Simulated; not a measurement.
Isolated molecules relaxed with PBE0-D4/def2-TZVP; ΔE leaves out vibrations. CCSD(T)/CBS is the MP2 limit (def2-TZVPP, def2-QZVPP) plus CCSD(T) − MP2 in def2-TZVPP, frozen cores. Double bonds are as drawn, so ΔE can hold a change between cis and trans. Functionals use def2-TZVPP. One conformer a species, not always the lowest.

`F/C=C/[S][AlH2]` + `BCBN` → `B[CH]([AlH2])BN` + `F/C=C\S`  (formal exchange of groups at the Al–S bond)

```csv
level,ΔE (kcal/mol)
PBE-D4,9.6
SCS-MP2/def2-QZVPP,12.9
```

Question: What does CCSD(T)/CBS give? (Best estimate.)

Answer: The calculation gave: +11.8 kcal/mol. The listed levels differ from it by -2.2, 1.1 kcal/mol.

Largest T1 diagnostic among the species: 0.013.

From PBE to PBE0 (25 % exact exchange), in def2-TZVPP and without D4, ΔE moves by +1.3 kcal/mol. In def2-TZVPP, CCSD(T) changes the Hartree–Fock value by −4.5 kcal/mol (the triples alone add −0.4 kcal/mol) and MP2 changes it by −3.4 kcal/mol.

CCSD(T)/CBS has its own doubt, a few kJ/mol and more with outer-core shells, so smaller differences from it don't rank the levels.

Wall times of runs on species here (7 to 13 atoms): PBE-D4/def2-TZVPP single point (4 runs), 1.8 to 4.5 s each on 2 to 4 threads; PBE0-D4/def2-TZVP vibrational analysis (2 runs), 62 s to 2.4 min each on 2 threads. They ran on various AMD EPYC and Arm Neoverse processors. The hosts were shared with other jobs. The program was a development build.
